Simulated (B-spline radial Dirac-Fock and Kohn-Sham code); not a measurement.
## Atomic SCF run for Db

ΔSCF core binding energies without Breit or QED terms, calculated with a B-spline atomic structure program. Keys: rel is the Hamiltonian (dirac, or spin-free x2c and nr, where L3 and M5 stand for the whole 2p and 3d shells), method is hf or an exchange,correlation pair (spin-unpolarised, also for the hole states), nuc the nuclear model, radius_factor scales its radius, rmax is the box in bohr, h the logarithmic mesh step, order the B-spline order, points the quadrature points per cell, c_factor scales the speed of light, and damp, ndamp, maxit and tol steer the iteration. The run stops when the commutator error falls below 10·tol·max(1, Z/10), or the numerical noise floor, and the energy has settled to about 1e-8 Ha; the virial ratio is −V/T.

Input (task.json):

```json
{"items": [{"Z": 105, "q": 0, "cfg": [[1, 0, 2], [2, 0, 2], [2, 1, 6], [3, 0, 2], [3, 1, 6], [3, 2, 10], [4, 0, 2], [4, 1, 6], [4, 2, 10], [4, 3, 14], [5, 0, 2], [5, 1, 6], [5, 2, 10], [5, 3, 14], [6, 0, 2], [6, 1, 6], [6, 2, 3], [7, 0, 2]], "A": 268, "rrms": 5.9599, "do": "settings", "holes": ["K", "L3", "M5"],
  "settings": [{"rel": "dirac", "method": "hf", "nuc": "fermi", "radius_factor": 1.0, "rmax": 45.0, "h": 0.22, "order": 8, "points": 10, "c_factor": 1.0, "maxit": 60, "damp": 0.5, "ndamp": 3, "tol": 1e-08}]}]}
```

Command: `python xray2_run.py task.json out`

Ground-state iterations:

```
iter   energy (Ha)        error
   1   -39692.96078893  4.78e+00
   2   -39696.55242537  3.30e-01
   3   -39698.09286548  9.50e-02
   4   -39698.12591814  4.23e-02
   5   -39698.12863996  8.10e-03
   6   -39698.12892134  1.76e-03
   7   -39698.12895915  5.84e-04
   8   -39698.12896983  3.73e-05
   9   -39698.12896996  2.38e-05
  10   -39698.12896999  3.67e-06
  11   -39698.12896999  9.46e-07
```

The ground state converged in 11 iterations, with total energy -39698.12897 Ha, virial ratio 1.74837 and highest orbital energy -6.09 eV. ΔSCF binding energies: K (1s) 161916.1 eV, L3 (2p3/2) 23487.7 eV, M5 (3d5/2) 5169.0 eV.
